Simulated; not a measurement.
## Reading a saddle point

A first-order saddle point of Si$_{2}$H$_{6}$Cl$_{2}$OF$_{2}$, singlet, PBE0-D4/def2-TZVP, with one imaginary mode of 672i cm⁻¹:

Si1  (-0.700, -0.821, 0.587)
Si2  (-0.013, 0.195, -1.604)
Cl3  (0.018, -2.580, -0.418)
Cl4  (-2.632, -1.476, 0.788)
F5  (0.276, -1.030, 1.864)
H6  (0.458, 1.492, 1.344)
F7  (-1.113, 0.742, 1.125)
H8  (0.843, 0.603, 0.085)
O9  (1.328, 1.276, 0.922)
H10  (-1.339, -0.275, -2.082)
H11  (0.025, 1.676, -1.799)
H12  (1.099, -0.445, -2.340)
H13  (1.750, 0.643, 1.527)
(Å)

Program: an electronic-structure code. Basis: def2-TZVPP and def2-QZVPP. Cores are frozen in the correlated methods. Extrapolation: Hartree–Fock as exp(−7.88 √X), correlation as X^−2.97.

Task: Which contacts change along the imaginary mode, and what lies on either side? (A judgement: the text doesn't fix the answer.)

Result: Computed: The step is Si₂H₃Cl₂F ([F][Si]([SiH3])([Cl])[Cl]) + H₂O + HF → SiCl₂F₂ ([F][Si]([F])([Cl])[Cl]) + SiH₄ + H₂O, with the molecules in contact on both sides. Shortening one way: Si1–F7, Si2–H8, H6–O9; lengthening the same way: Si1–Si2, H6–F7, H8–O9.
| pair | one side (Å) | saddle (Å) | other side (Å) |
| --- | --- | --- | --- |
| Si1–F7 | 3.10 | 1.70 | 1.57 |
| Si2–H8 | 5.38 | 1.94 | 1.49 |
| H6–O9 | 1.58 | 0.99 | 0.96 |
| Si1–Si2 | 2.34 | 2.51 | 4.58 |
| H6–F7 | 0.96 | 1.75 | 2.86 |
| H8–O9 | 0.96 | 1.18 | 3.01 |

Task: Which side is lower, and how far does the saddle lie above each? (An estimate is asked for; the value comes from the calculation.)

Result: The calculation gives: The side with Si1–F7, Si2–H8, H6–O9 short is lower by 100.8 kJ/mol; the saddle lies 276.7 kJ/mol above it and 175.9 kJ/mol above the other (CCSD(T) at an estimated basis limit (MP2 extrapolated from triple and quadruple zeta, plus CCSD(T) − MP2 in triple zeta); electronic energies).

No T1 diagnostic of these runs exceeds 0.012.

Labels in which every atom is bracketed show which atoms are joined, not bond orders.

For scale, one of the runs: CCSD(T)/def2-TZVPP, 345 basis functions, launched by `dft run in.yaml --threads 4 --pin off --events-out ev --progress --plain --max-ram 66560MiB --backend cuda --devices 0, --max-vram 37GiB`. Time: 14 s of wall clock on 4 CPU threads of an AMD EPYC 7R13 and a share of one NVIDIA H100; the host was shared. Peak host memory: 0.85 GiB.
